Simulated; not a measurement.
Hs28+, configuration [Xe] 4f14 5d(3/2: 4, 5/2: 5) 5f(5/2: 2, 7/2: 0) 6s1 (not the ground configuration).

Method: Dirac Kohn-Sham, PBE, spin-unpolarised, spherical densities, finite nucleus; Fermi nuclear charge, rms radius 5.97 fm (estimated from 0.836 A^(1/3) + 0.57 fm); computed with a radial shooting solver on a logarithmic mesh with Libxc functionals.

Energy parts (Ry):
part                        energy
total                  -85090.9537
kinetic                117058.0818
electron-nucleus      -226923.6018
Hartree                 26014.1311
exchange-correlation    -1239.5648

Orbitals (lengths in bohr, moments of r in powers of bohr):
| orbital | occ. | eigenvalue (Ry) | <r^2> | small-component weight |
|---|---|---|---|---|
| 1s1/2 | 2 | -12807.01 | 0.0001601 | 1.88e-01 |
| 2s1/2 | 2 | -2601.711 | 0.002289 | 4.59e-02 |
| 2p1/2 | 2 | -2531.949 | 0.001498 | 4.64e-02 |
| 2p3/2 | 4 | -1882.847 | 0.002647 | 3.59e-02 |
| 3s1/2 | 2 | -731.1876 | 0.01502 | 1.61e-02 |
| 3p1/2 | 2 | -697.5064 | 0.01318 | 1.61e-02 |
| 3p3/2 | 4 | -541.7466 | 0.01914 | 1.30e-02 |
| 3d3/2 | 4 | -488.9629 | 0.01406 | 1.29e-02 |
| 3d5/2 | 6 | -461.1307 | 0.01559 | 1.23e-02 |
| 4s1/2 | 2 | -243.7313 | 0.06740 | 6.23e-03 |
| 4p1/2 | 2 | -227.4937 | 0.06562 | 6.15e-03 |
| 4p3/2 | 4 | -183.4130 | 0.08963 | 4.97e-03 |
| 4d3/2 | 4 | -158.0575 | 0.08541 | 4.75e-03 |
| 4d5/2 | 6 | -150.6248 | 0.09230 | 4.49e-03 |
| 4f5/2 | 6 | -117.4322 | 0.07945 | 4.15e-03 |
| 4f7/2 | 8 | -115.2572 | 0.08245 | 4.05e-03 |
| 5s1/2 | 2 | -99.58208 | 0.2534 | 2.42e-03 |
| 5p1/2 | 2 | -92.34394 | 0.2619 | 2.33e-03 |
| 5p3/2 | 4 | -79.03726 | 0.3421 | 1.92e-03 |
| 5d3/2 | 4 | -68.12978 | 0.3710 | 1.74e-03 |
| 5d5/2 | 5 | -65.99036 | 0.3947 | 1.66e-03 |
| 5f5/2 | 2 | -52.66666 | 0.4503 | 1.39e-03 |
| 6s1/2 | 1 | -52.26064 | 0.7839 | 1.08e-03 |
| 5f7/2 | 0 | -52.11529 | 0.4616 | 1.36e-03 |

The highest occupied level is 6s1/2 at -711.04 eV. The electron density at the nucleus is 2.46e+07 e/bohr^3. Summed over all electrons, <r^2> = 10.50 bohr^2, which gives a Langevin (diamagnetic) susceptibility term of -8.32 x 10^-6 cm^3/mol.

Timing: the run behind this needed 0.19 s of wall time on one thread (processor not recorded).
